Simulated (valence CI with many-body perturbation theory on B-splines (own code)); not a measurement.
Forbidden lines of Bh⁵⁸⁺

Calculated by relativistic CI+MBPT: three valence electrons over a frozen Dirac-Fock core [Kr] 4d10, a basis of 8 s, 8 p, 9 d, 9 f, 6 g, 3 h, 2 i functions for each j, with the one-electron correlation potential Σ1 (screened to all orders), the two-electron term Σ2, the three-electron term Σ3, Breit, model QED; selected single and double excitations, second order for the rest, scaled by the run's own slope (own B-spline code, finite nucleus).

No measured spectrum was set against this ion. As an estimate, large intervals hold to a few tenths of a per cent, small ones and those within an open d or f shell to about a per cent. Core correlation moves these levels by up to 10000 cm⁻¹, and in measured spectra 5 to 20 % of such shifts remained as error; rates that hang on mixing are uncertain with them. Only levels of the ground parity were solved; by the run's estimate the other parity begins above the list, which can be wrong where configurations are misplaced. The start configuration was taken from a lighter ion of the sequence.

Lines 51 to 100 of 120 in falling wavelength, among levels below 1098100 cm⁻¹, chosen from the decays that carry over 1 % of a level's rate. Wavelengths and rates use the calculated energies. Weak lines are less certain than strong ones. Lines between different terms over intervals too small for the method are left out, as are lines whose strength nearly cancels. The highest levels of a list are the least certain. Branching is blank where the lifetime is uncertain.

Levels are named by their leading jj configuration (3d3/2^4 stands for four electrons in 3d with j = 3/2), which in mixed levels can hold well under half, so a name can repeat and another be missing. Letters in brackets count levels of one name in rising energy.

```
λ vac (Å)                       Upper                       Lower  Type   A (s⁻¹)  Branch %
    367.4   (4f5/2 4f7/2^2) J=5/2 [a]   (4f5/2^2 4f7/2) J=7/2 [b]    M1  5.74e+04      14.8
    366.0   (4f5/2 4f7/2^2) J=9/2 [b]   (4f5/2^2 4f7/2) J=7/2 [b]    M1  4.12e+05      70.5
    365.5  (4f5/2 4f7/2^2) J=13/2 [b]  (4f5/2^2 4f7/2) J=11/2 [b]    M1  9.22e+04      42.1
    364.5   (4f5/2 4f7/2^2) J=7/2 [a]   (4f5/2^2 4f7/2) J=7/2 [a]    M1  1.40e+05      23.3
    363.4      (4f5/2 4f7/2^2) J=15/2      (4f5/2^2 4f7/2) J=13/2    M1  1.95e+05          
    361.4  (4f5/2 4f7/2^2) J=11/2 [a]      (4f5/2^2 4f7/2) J=13/2    M1  2.65e+04          
    360.0   (4f5/2 4f7/2^2) J=7/2 [a]   (4f5/2^2 4f7/2) J=5/2 [a]    M1  4.01e+05      66.6
    353.4            (4f7/2^3) J=11/2   (4f5/2 4f7/2^2) J=9/2 [b]    M1  2.79e+05      33.1
    350.0   (4f5/2 4f7/2^2) J=3/2 [a]   (4f5/2^2 4f7/2) J=3/2 [a]    M1  4.99e+05      80.5
    346.5   (4f5/2 4f7/2^2) J=3/2 [a]   (4f5/2^2 4f7/2) J=5/2 [a]    M1  7.28e+04      11.7
    344.3   (4f5/2 4f7/2^2) J=7/2 [b]   (4f5/2^2 4f7/2) J=9/2 [b]    M1  5.09e+03       1.1
    342.8             (4f7/2^3) J=9/2   (4f5/2 4f7/2^2) J=7/2 [a]    M1  3.42e+05      41.1
    342.8  (4f5/2 4f7/2^2) J=13/2 [a]  (4f5/2^2 4f7/2) J=11/2 [a]    M1  7.32e+05      91.0
    342.4   (4f5/2 4f7/2^2) J=3/2 [b]   (4f5/2^2 4f7/2) J=3/2 [b]    M1  1.58e+05      22.8
    341.3   (4f5/2 4f7/2^2) J=3/2 [b]       (4f5/2^2 4f7/2) J=1/2    M1  3.27e+05      47.1
    340.9   (4f5/2 4f7/2^2) J=3/2 [b]   (4f5/2^2 4f7/2) J=5/2 [b]    M1  9.47e+04      13.6
    340.3   (4f5/2 4f7/2^2) J=9/2 [a]   (4f5/2^2 4f7/2) J=9/2 [a]    M1  4.43e+05      66.4
    339.8             (4f7/2^3) J=9/2  (4f5/2 4f7/2^2) J=11/2 [a]    M1  9.74e+04      11.7
    332.6   (4f5/2^2 4f7/2) J=9/2 [a]             (4f5/2^3) J=9/2    M1  3.03e+05      99.8
    329.2  (4f5/2 4f7/2^2) J=13/2 [b]      (4f5/2^2 4f7/2) J=15/2    M1  3.06e+04      14.0
    327.7   (4f5/2 4f7/2^2) J=5/2 [b]   (4f5/2^2 4f7/2) J=3/2 [b]    M1  1.54e+05      18.4
    327.5  (4f5/2 4f7/2^2) J=11/2 [a]   (4f5/2^2 4f7/2) J=9/2 [a]    M1  2.45e+05          
    327.0             (4f7/2^3) J=9/2   (4f5/2 4f7/2^2) J=9/2 [a]    M1  3.39e+05      40.7
    326.4   (4f5/2 4f7/2^2) J=5/2 [b]   (4f5/2^2 4f7/2) J=5/2 [b]    M1  3.33e+05      39.9
    324.8   (4f5/2 4f7/2^2) J=7/2 [a]   (4f5/2^2 4f7/2) J=9/2 [a]    M1  1.13e+04       1.9
    324.3   (4f5/2 4f7/2^2) J=5/2 [a]   (4f5/2^2 4f7/2) J=7/2 [a]    M1  1.12e+05      28.8
    323.8   (4f5/2 4f7/2^2) J=5/2 [a]   (4f5/2^2 4f7/2) J=3/2 [a]    M1  1.30e+05      33.4
    323.2   (4f5/2 4f7/2^2) J=9/2 [b]   (4f5/2^2 4f7/2) J=7/2 [a]    M1  4.64e+04       7.9
    322.0            (4f7/2^3) J=15/2  (4f5/2 4f7/2^2) J=13/2 [a]    M1  5.77e+05      71.4
    320.8   (4f5/2 4f7/2^2) J=5/2 [a]   (4f5/2^2 4f7/2) J=5/2 [a]    M1  4.68e+04      12.0
    320.1      (4f5/2 4f7/2^2) J=17/2      (4f5/2^2 4f7/2) J=15/2    M1  1.98e+05      99.1
    317.7   (4f5/2^2 4f7/2) J=5/2 [b]             (4f5/2^3) J=3/2    M1  1.30e+05      39.6
    317.4       (4f5/2^2 4f7/2) J=1/2             (4f5/2^3) J=3/2    M1  2.32e+05      99.4
    316.5   (4f5/2^2 4f7/2) J=3/2 [b]             (4f5/2^3) J=3/2    M1  3.70e+03       3.1
    315.6   (4f5/2 4f7/2^2) J=5/2 [c]   (4f5/2^2 4f7/2) J=7/2 [c]    M1  2.72e+05      60.1
    314.4   (4f5/2 4f7/2^2) J=9/2 [c]   (4f5/2^2 4f7/2) J=9/2 [b]    M1  8.76e+04          
    311.9            (4f7/2^3) J=11/2  (4f5/2 4f7/2^2) J=11/2 [a]    M1  1.36e+05      16.1
    308.3   (4f5/2 4f7/2^2) J=7/2 [b]   (4f5/2^2 4f7/2) J=5/2 [b]    M1  3.18e+05      71.2
    306.1   (4f5/2 4f7/2^2) J=5/2 [b]   (4f5/2^2 4f7/2) J=7/2 [b]    M1  1.41e+05      16.8
    304.8       (4f5/2 4f7/2^2) J=1/2   (4f5/2^2 4f7/2) J=3/2 [a]    M1  2.65e+04       6.9
    301.2   (4f5/2 4f7/2^2) J=9/2 [a]  (4f5/2^2 4f7/2) J=11/2 [a]    M1  6.92e+04      10.4
    301.1            (4f7/2^3) J=11/2   (4f5/2 4f7/2^2) J=9/2 [a]    M1  1.64e+05      19.5
    299.7  (4f5/2 4f7/2^2) J=11/2 [b]      (4f5/2^2 4f7/2) J=13/2    M1  3.17e+04          
    299.2   (4f5/2^2 4f7/2) J=7/2 [a]             (4f5/2^3) J=9/2    M1  7.37e+04      89.5
    295.7  (4f5/2 4f7/2^2) J=13/2 [b]      (4f5/2^2 4f7/2) J=13/2    M1  9.13e+04      41.7
    291.1  (4f5/2 4f7/2^2) J=11/2 [a]  (4f5/2^2 4f7/2) J=11/2 [a]    M1  8.63e+04          
    290.1   (4f5/2 4f7/2^2) J=7/2 [b]   (4f5/2^2 4f7/2) J=7/2 [b]    M1  3.88e+04       8.7
    289.4   (4f5/2 4f7/2^2) J=7/2 [c]   (4f5/2^2 4f7/2) J=9/2 [b]    M1  1.83e+05      65.2
    286.7   (4f5/2 4f7/2^2) J=9/2 [c]  (4f5/2^2 4f7/2) J=11/2 [b]    M1  1.16e+05          
    283.1   (4f5/2 4f7/2^2) J=3/2 [b]   (4f5/2^2 4f7/2) J=5/2 [a]    M1  1.11e+05      16.0
```

The run behind this took 85 s on one thread of Intel Xeon at 2.3 GHz. The host was shared with other jobs, which can slow a run.
